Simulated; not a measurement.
Reactions of BFH4OSi (`BO[SiH2]F`).

Gas-phase electronic energies from the program, PBE0-D4/def2-TZVP geometries. CBS: MP2 limit from def2 TZ/QZ plus the TZ coupled-cluster correction, frozen cores. This one scheme is used for every species. Functionals use def2-TZVPP. B3LYP here is the variant with VWN-RPA as its local correlation; programs differ in this. For Ga, Ge outer-core shells are correlated without core-valence functions, which leaves a few kJ/mol of doubt a bond. Scalar relativity is left out up to krypton. Each species was taken in one conformer, which may not be the lowest. Close contacts that the SMILES don't draw, and that count in the energies: H···Al 1.99 Å in `B[NH][AlH][Cl]`.

```csv
reaction,ωB97X-V (eV),B3LYP-D4 (eV)
`BO[SiH2]F` + `O[SiH2]S` → `O[SiH2]S[SiH2]F` + `BO`,0.33,0.34
`BO[SiH2]F` + `[NH2][AlH][Cl]` → `B[NH][AlH][Cl]` + `O[SiH2]F`,0.14,0.19
`BO[SiH2]F` + `C#CS` → `BSC#C` + `O[SiH2]F`,0.77,0.88
`BO[SiH2]F` + `CO[SiH](O)F` → `CO[SiH](F)O[SiH2]F` + `BO`,-0.27,-0.30
`BO[SiH2]F` + `[NH2][GaH2]` → `B[NH][GaH2]` + `O[SiH2]F`,0.00,0.01
`BO[SiH2]F` + `N[SiH](O)O` → `O[SiH](O)N[SiH2]F` + `BO`,0.21,0.21
`BO[SiH2]F` + H₂O → `BO` + `O[SiH2]F`,-0.13,-0.11
`BO[SiH2]F` + `N=CF` → `F/C=N/[SiH2]F` + `BO`,0.35,0.33
`BO[SiH2]F` + `[OH][GeH3]` → `F[SiH2][O][GeH3]` + `BO`,-0.31,-0.31
`BO[SiH2]F` + `NCS` → `BNCS` + `O[SiH2]F`,-0.26,-0.28
```

Task: Give the CCSD(T)/CBS values in the same order. (An estimate is asked.)

Result: The calculation gave: 0.34, 0.11, 0.73, -0.27, 0.00, 0.23, -0.07, 0.38, -0.30, -0.26 eV.

Largest T1 diagnostic: 0.014, for `[NH2][GaH2]`.

Wall-clock times of runs on species here (3 to 13 atoms): PBE0-D4/def2-TZVPP single point (22 runs), 0.2 to 14 s each on 2 to 4 threads, plus one NVIDIA H100 GPU for 2 of the runs; PBE0-D4/def2-TZVP vibrational analysis (20 runs), 0.8 s to 2.9 min each on 2 to 4 threads. They ran on various AMD EPYC, Arm Neoverse and Intel Xeon processors (where recorded). Some hosts and some GPUs were shared, so the times are rough. The program was a development build.
